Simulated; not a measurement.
Reactions of CH4BBrO2, SMILES `COB(O)Br`.

Gas-phase electronic energies from the program, PBE0-D4/def2-TZVP geometries. CBS: MP2 limit from def2 TZ/QZ plus the TZ coupled-cluster correction, frozen cores. This one scheme is used for every species. DFT in def2-TZVPP. B3LYP here is the variant with VWN-RPA as its local correlation; programs differ in this. For Br outer-core shells are correlated without core-valence functions, which leaves a few kJ/mol of doubt a bond. Scalar relativity is left out up to krypton. Each species was taken in one conformer, which may not be the lowest.

| reaction | B3LYP-D4 (kJ/mol) | ωB97M-V (kJ/mol) | B2PLYP (kJ/mol) | CCSD/CBS(def2) (kJ/mol) | CCSD(T)/CBS(def2) (kJ/mol) |
| --- | --- | --- | --- | --- | --- |
| `COB(O)Br` + H–F → `COB(O)F` + HBr | -68 | -66 | -70 | -62 | -58 |
| `COB(O)Br` + `CCCO` → `CCCOC` + `OB(O)Br` | -13 | -14 | -15 | -13 | -13 |
| `COB(O)Br` + `C[CH2][Al]([NH2])[NH2]` → `COB(N)Br` + `C[CH2][Al]([NH2])[OH]` | -35 | -34 | -35 | -35 | -34 |
| `COB(O)Br` + `FC[SiH](S)Cl` → `COB(S)Br` + `O[SiH](Cl)CF` | 18 | 19 | 15 | 16 | 15 |
| `COB(O)Br` + `ClC1C[SiH2]1` → `CC1(Cl)C[SiH2]1` + `OB(O)Br` | -58 | -63 | -60 | -64 | -66 |
| `COB(O)Br` + `CCC` → `COB(O)C(C)C` + HBr | 84 | 82 | 89 | 85 | 84 |
| `COB(O)Br` + `NBBr` → `COB(Br)Br` + `NBO` | 22 | 25 | 23 | 23 | 22 |
| `COB(O)Br` + HBr → `COB(Br)Br` + H₂O | 60 | 61 | 60 | 53 | 50 |

Largest T1 diagnostic: 0.012, for `NBO`.

Wall-clock times of runs on species here (2 to 18 atoms): PBE0-D4/def2-TZVPP single point (21 runs), 0.15 to 6 s each on 2 to 4 threads, plus one NVIDIA H100 GPU for one of the runs; PBE0-D4/def2-TZVP vibrational analysis (16 runs), 0.8 s to 3.6 min each on 2 to 4 threads. They ran on various AMD EPYC, Arm Neoverse and Intel Xeon processors (where recorded). Some hosts and some GPUs were shared with other jobs. The program was a development build.
